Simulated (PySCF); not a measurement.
# NMR parameters of GaH2(tBu)

GaH2(tBu), C4H11Ga, point group C1.

Geometry:
```csv
atom,x (Å),y (Å),z (Å)
Ga1,0.978,1.719,0.013
H2,2.553,1.795,0.093
H3,0.136,3.055,-0.017
C4,0.009,-0.031,-0.011
C5,-0.776,-0.121,1.301
C6,0.983,-1.201,-0.120
C7,-0.967,-0.043,-1.189
H8,-1.362,-1.060,1.336
H9,-0.116,-0.127,2.186
H10,-1.490,0.711,1.418
H11,1.701,-1.222,0.716
H12,1.568,-1.168,-1.053
H13,0.439,-2.165,-0.109
H14,-0.450,0.011,-2.162
H15,-1.684,0.793,-1.144
H16,-1.557,-0.980,-1.192
```

GIAO calculations in PySCF 2.14.0 with density-fitted response routines on the PBE0-D3(BJ)/def2-SVP structure: isolated species, non-relativistic, equivalent atoms averaged; basis pcSseg-1 (pcSseg-2 on Ga).

Task: Give the isotropic shieldings (ppm) with B3LYP, PBE, PBE0.

Result: 
| atoms | environment | B3LYP | PBE | PBE0 |
| --- | --- | --- | --- | --- |
| Ga1 | Ga bonded to C, 2 H | 1081 | 1030 | 1132 |
| C4 | carbon bonded to 3 C, Ga | 148.3 | 146.9 | 157.2 |
| C5/C6/C7 | carbon bonded to C, 3 H | 149.9 | 150.7 | 155.7 |
| H2/H3 | hydrogen on a Ga bonded to C | 25.05 | 24.54 | 25.02 |
| H8/H9/H10/H11/H12/H13/H14/H15/H16 | hydrogen on a carbon bonded to C | 30.22 | 30.01 | 30.12 |
| HOMO–LUMO gap (eV) | – | 5.05 | 3.60 | 5.51 |

Task: And the chemical shifts, against references computed in the same way?

Result: 
```csv
atoms,"nucleus, reference",B3LYP,PBE,PBE0
Ga1,"71Ga, [Ga(H2O)6]3+",718,717,685
C4,"13C, TMS",31.0,33.2,27.2
C5/C6/C7,"13C, TMS",29.4,29.3,28.7
H2/H3,"1H, TMS",6.33,6.66,6.24
H8/H9/H10/H11/H12/H13/H14/H15/H16,"1H, TMS",1.16,1.19,1.15
```

Task: Which part of the shielding of Ga1 depends on the functional?

Result: Diamagnetic: B3LYP 2641, PBE 2641, PBE0 2642 ppm; paramagnetic: B3LYP -1561, PBE -1611, PBE0 -1509 ppm. The diamagnetic part, set mainly by inner electrons, hardly moves; the paramagnetic part goes with low-lying magnetically allowed excitations and carries the spread.

Task: What couplings does PBE/pcJ-1 (pcSseg-1 on Ga) (without the spin–dipole term) give?

Result: 1J(C5,H8) = 120.0, 1J(C4,C5) = 27.8, 2J(H2,H3) = 38.0, 2J(H2,C4) = 15.4, 2J(H8,H9) = -12.2, 2J(C4,H8) = -2.0, 3J(C5,H11) = 6.3 Hz (averaged over equivalent pairs; isotopes 13C, 1H).

Relativistic effects, spin–orbit coupling among them, are left out; they matter for Ga and for the light atoms bonded to it.

Wall time of the runs with 16 atoms in the input: B3LYP/pcSseg-1 Ga:pcSseg-2 NMR shielding, 36 s; PBE0/pcSseg-1 Ga:pcSseg-2 NMR shielding, 49 s; PBE/pcSseg-1 Ga:pcSseg-2 NMR shielding, 51 s; PBE/pcJ-1 Ga:pcSseg-1 indirect spin-spin coupling, 61 s. They ran on one thread of Arm Neoverse N1. This isn't a like-for-like benchmark. The hosts were shared, so the times are rough.
